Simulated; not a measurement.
A run on C2H8BNO2, SMILES `COB(N)OC` with other settings.

```yaml
crystal:
  periodic: [false, false, false]
  atoms:
    - {symbol: C, position_ang: [-1.799702, 0.567095, -0.237390]}
    - {symbol: O, position_ang: [-0.543842, 0.482683, 0.190582]}
    - {symbol: B, position_ang: [0.155256, -0.260395, -0.165988]}
    - {symbol: N, position_ang: [-0.109345, -1.313391, -1.337772]}
    - {symbol: O, position_ang: [1.701551, -0.657555, 0.326868]}
    - {symbol: C, position_ang: [1.773374, 0.387090, 1.276691]}
    - {symbol: H, position_ang: [-2.398497, 1.190048, 0.431898]}
    - {symbol: H, position_ang: [-2.481682, -0.435226, -0.234232]}
    - {symbol: H, position_ang: [-1.653045, 0.852313, -1.386046]}
    - {symbol: H, position_ang: [0.594167, -1.965005, -1.651095]}
    - {symbol: H, position_ang: [-0.763470, -1.342095, -1.619614]}
    - {symbol: H, position_ang: [1.690934, 1.621702, 1.038713]}
    - {symbol: H, position_ang: [1.463802, 0.231526, 1.971430]}
    - {symbol: H, position_ang: [3.157659, 0.288110, 1.327772]}
basis:
  gaussian: {orbitals: aug-cc-pVTZ, final_grid: {core_spheres: 20, valence_spheres: 16, degree: 47}}
hamiltonian: {xc: {name: B2GP-PLYP}}
output: {forces: true}
```

```sh
$ dft run in.yaml --threads 8 --pin off --events-out ev --progress --plain --max-ram 18278MiB
```

Output, abridged:

```
Functional definition: B2GP-PLYP
2623 factors; integrals over basis functions are off by at most 8.3e-4 eV
mean field evaluation 1: about -8426.1305 eV, gradient 7.5e1 eV
mean field evaluation 2: about -8426.2838 eV, gradient 7.5e1 eV
mean field evaluation 4: about -8436.5059 eV, gradient 5.9e0 eV
mean field evaluation 8: about -8436.5798 eV, gradient 6.4e-1 eV
mean field evaluation 16: about -8436.5807 eV, gradient 3.9e-4 eV
mean field -8436.58065072 eV, -310.0386203942 hartree, gradient 4.5e-6 eV, S^2 0.000000; 0 other end points of the search recorded, 0 dependent functions left out
6 core orbitals not correlated: weight in the atoms' cores, before any rotation towards them, 1.000 or more for the frozen orbitals, at most 0.000 for the correlated occupied ones
reference -8436.58081051 eV, -310.0386262665 hartree; 18, 18 occupied and 436, 436 virtual orbitals, 2623 factors
second order -36.27125357 eV of doubles, -0.00000000 eV of singles
Total energy: -8449.63846180 eV, -310.5184861004 hartree
Atom 0 at    -1.799702     0.567095    -0.237390 Å, force    -5.148835    -0.637382    -3.499095 eV/Å
Atom 1 at    -0.543842     0.482683     0.190582 Å, force   -13.346021    16.235508    10.276474 eV/Å
Atom 2 at     0.155256    -0.260395    -0.165988 Å, force    20.360249   -23.259074   -11.555407 eV/Å
Atom 3 at    -0.109345    -1.313391    -1.337772 Å, force    34.805265     4.177936    17.558601 eV/Å
Atom 4 at     1.701551    -0.657555     0.326868 Å, force    -6.343383     3.135610    -0.982009 eV/Å
Atom 5 at     1.773374     0.387090     1.276691 Å, force    18.942958     7.803815   -24.848259 eV/Å
Atom 6 at    -2.398497     1.190048     0.431898 Å, force     0.374906     0.600412    -0.781908 eV/Å
Atom 7 at    -2.481682    -0.435226    -0.234232 Å, force     2.338484     1.775072     0.050267 eV/Å
Atom 8 at    -1.653045     0.852313    -1.386046 Å, force    -1.386842    -0.043246     2.550128 eV/Å
Atom 9 at     0.594167    -1.965005    -1.651095 Å, force    -0.313255     0.485954     0.380302 eV/Å
Atom 10 at    -0.763470    -1.342095    -1.619614 Å, force   -34.604253    -1.953397   -15.382374 eV/Å
Atom 11 at     1.690934     1.621702     1.038713 Å, force    -0.310538    -3.545379    -0.126123 eV/Å
Atom 12 at     1.463802     0.231526     1.971430 Å, force   -11.442926    -5.781171    25.344875 eV/Å
Atom 13 at     3.157659     0.288110     1.327772 Å, force    -3.925809     1.005342     1.014528 eV/Å
Dipole moment:    -0.855637     0.274656    -0.054187 e Å
```

Run time 53 s (8 threads of an Arm Neoverse V1 on a shared host); peak host memory 3.1 GiB.
